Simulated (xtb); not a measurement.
Input for xtb:
```
$ xtb mol.xyz --gfn 2 --uhf 1 --opt --json

# file mol.xyz
4

Si    -0.00726215     0.12910511     0.07461376
H     -0.02091848     1.45527641    -0.19653722
H      1.09770534    -0.68582472    -0.24932848
H     -1.18888827    -0.58485517    -0.27854740
```

Question: What total energy at the end of the optimisation does GFN2-xTB in xtb give?

Answer: -3.1903 Eh

Question: What dipole moment does GFN2-xTB give?

Answer: 0.15 D
